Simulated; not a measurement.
Fl I, 114 electrons, occupied as [Rn] 5f14 6d10 7s2 7p2 (a chosen configuration; the ground configuration is not known). All-electron calculation, scalar-relativistic Kohn-Sham, SCAN, spin-polarised, spherical densities, finite nucleus; open shells are filled with parallel spins first (spin-orbit coupling, left out, can overturn this in heavy ions); meta-GGA in the generalised Kohn-Sham scheme; Fermi nuclear charge, rms radius 6.1 fm (estimated from 0.836 A^(1/3) + 0.57 fm). Program: a radial shooting solver on a logarithmic mesh with Libxc functionals.

Unscreened Slater integrals over Kohn-Sham orbitals (eV). They are taken over the spin-up orbitals.

integral     value
F0(7p,7p)   6.9491
F2(7p,7p)   3.6947
F0(7p,7s)   8.2453
G1(7p,7s)   3.7686
F0(7p,6d)   8.6794
F2(7p,6d)   2.7134
G1(7p,6d)   1.2185
G3(7p,6d)  0.94612
F0(7p,6p)   8.9274
F2(7p,6p)   1.8345
G0(7p,6p)  0.25190
G2(7p,6p)  0.35206
F0(7s,7s)   11.188
F0(7s,6d)   12.711
G2(7s,6d)   4.2717
F0(7s,6p)   13.597
G1(7s,6p)   1.5698
F0(6d,6d)   15.849
F2(6d,6d)   8.4373
F4(6d,6d)   5.6674
F0(6d,6p)   18.110
F2(6d,6p)   8.9925
G1(6d,6p)   10.150
G3(6d,6p)   6.4222
F0(6p,6p)   22.070
F2(6p,6p)   12.150

Derived for the open shells (J is the average intra-shell exchange parameter used in DFT+U). 7p: J = F2/5 = 0.7389 eV.

The calculation behind this took 0.38 s on one thread (processor not recorded).
